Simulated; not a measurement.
A set of 12 reactions (redistribution), with CCSD(T)/CBS values in kJ/mol:

```csv
reaction,ΔE
`C/N=C\[SiH2]S` + `BCS` → `SC[SiH2]S` + `B/C=N/C`,-26.8
`[CH3][GeH]([NH2])[OH]` + `Cl[SiH]1[SiH2][SiH2]1` → `[CH3][Ge]([NH2])([OH])[Cl]` + `[SiH2]1[SiH2][SiH2]1`,-16.0
`[CH3][Al]([NH2])[AlH2]` + `[OH][SbH][SiH3]` → `[CH3][Al]([AlH2])[SiH3]` + `[NH2][SbH][OH]`,116.3
`O[SiH2][GaH][SiH3]` + `C[Te]C` → `[CH3][GaH][SiH3]` + `C[Te][SiH2]O`,-76.0
`[SiH3][GeH2][Cl]` + `F[C@H]1C[Si@H]1[SiH3]` → `[SiH3][GeH2][SiH3]` + `F[C@H]1C[Si@@H]1Cl`,-32.0
`N[SiH](N)[GeH3]` + `[MgH][N]([SiH3])[SiH3]` → `N[SiH2][GeH3]` + `[NH2][Mg][N]([SiH3])[SiH3]`,2.8
`[OH][Nb]([F])(=[S])[Cl]` + `C[CH2][GeH3]` → `[CH3][Nb]([F])(=[S])[Cl]` + `O[CH2][GeH3]`,205.3
`B[SiH]1BS1` + `CO[SiH2][GeH3]` → `BO[SiH2][GeH3]` + `C[SiH]1BS1`,-243.6
`[SiH3][N]([SiH3])[GeH]` + `C[CH](C)[GaH2]` → `C[CH](C)[GeH]` + `[SiH3][N]([SiH3])[GaH2]`,11.5
`OB(Br)Br` + `NBCF` → `NB(Br)Br` + `OBCF`,12.2
`F[Si]1(F)CO1` + `C[O][GaH][SeH]` → `CO[Si]1(F)CO1` + `[F][GaH][SeH]`,0.8
`C=C[SiH2]CN` + `Cl[SiH2]BBr` → `NC[SiH2][SiH2]Cl` + `C=CBBr`,-49.7
```

Program: an electronic-structure code. Geometries: PBE0-D4/def2-TZVP. ΔE: electronic, gas phase. CCSD(T)/CBS is the MP2 limit (def2-TZVPP, def2-QZVPP) plus CCSD(T) − MP2 in def2-TZVPP, frozen cores. Double bonds are as drawn, so ΔE can hold a change between cis and trans. DFT in def2-TZVPP. B3LYP here is the variant with VWN-RPA as its local correlation; programs differ in this. def2 core potentials past Kr. For Br, Ga, Ge, Mg, Nb, Sb, Se, Te outer-core shells are correlated without core-valence functions, which leaves a few kJ/mol of doubt a bond. Scalar relativity is left out up to krypton. One conformer a species, not always the lowest.

Task: Give the mean, mean absolute and largest difference (level minus CCSD(T)/CBS, kJ/mol) for: PBE-D4, r2SCAN-D4, ωB97X-V, B2PLYP, PBE0, B3LYP, SCS-MP2/def2-TZVPP, CCSD/def2-TZVPP, CCSD(T)/def2-TZVPP, MP2/def2-QZVPP, SCS-MP2/def2-QZVPP, HF/CBS(def2), MP2/CBS(def2), CCSD/CBS(def2). (Estimate.)

Result: Computed: 
```json
{"level": "PBE-D4", "mean": "2.7", "mean absolute": "6.5", "largest": "19.3"}
{"level": "r2SCAN-D4", "mean": "1.3", "mean absolute": "3.9", "largest": "7.3"}
{"level": "ωB97X-V", "mean": "0.5", "mean absolute": "3.5", "largest": "-7.6"}
{"level": "B2PLYP", "mean": "0.5", "mean absolute": "2.1", "largest": "-4.1"}
{"level": "PBE0", "mean": "0.7", "mean absolute": "4.5", "largest": "10.3"}
{"level": "B3LYP", "mean": "1.2", "mean absolute": "3.4", "largest": "7.2"}
{"level": "SCS-MP2/def2-TZVPP", "mean": "-0.7", "mean absolute": "2.1", "largest": "-5.8"}
{"level": "CCSD/def2-TZVPP", "mean": "-0.5", "mean absolute": "1.8", "largest": "-4.4"}
{"level": "CCSD(T)/def2-TZVPP", "mean": "0.1", "mean absolute": "1.7", "largest": "-4.5"}
{"level": "MP2/def2-QZVPP", "mean": "-1.3", "mean absolute": "3.8", "largest": "-12.2"}
{"level": "SCS-MP2/def2-QZVPP", "mean": "-0.8", "mean absolute": "2.3", "largest": "-7.5"}
{"level": "HF/CBS(def2)", "mean": "-1.8", "mean absolute": "4.8", "largest": "-12.8"}
{"level": "MP2/CBS(def2)", "mean": "-1.3", "mean absolute": "4.5", "largest": "-12.7"}
{"level": "CCSD/CBS(def2)", "mean": "-0.6", "mean absolute": "0.9", "largest": "-2.1"}
```

The largest T1 diagnostic in the set is 0.023, for `[OH][Nb]([F])(=[S])[Cl]` (customary mark 0.02).

CCSD(T)/CBS is a level of theory with its own doubt, and the functionals carry their triple-zeta basis error, so these figures describe this set and don't rank the functionals.

Wall times of runs on species here (5 to 14 atoms): PBE-D4/def2-TZVPP single point (48 runs), 1.3 to 8.5 s each on 2 to 4 threads; r2SCAN-D4/def2-TZVPP single point (48 runs), 2.1 to 16 s each on 2 to 4 threads; wB97X-V/def2-TZVPP single point (48 runs), 3.6 to 42 s each on 2 to 4 threads; MP2/def2-QZVPP single point (46 runs), 4.5 to 72 s each on 2 to 4 threads, plus one NVIDIA H100 GPU for 2 of the runs; PBE0-D4/def2-TZVP relaxation (48 runs), 8 s to 3.7 min each on 2 to 4 threads, plus one NVIDIA H100 GPU for 2 of the runs; PBE0-D4/def2-TZVP vibrational analysis (38 runs), 52 s to 6.5 min each on 2 to 4 threads, plus one NVIDIA H100 GPU for one of the runs. They ran on various AMD EPYC, Arm Neoverse and Intel Xeon processors (where recorded). Some hosts and some GPUs were shared, so the times are rough. The program was a development build.
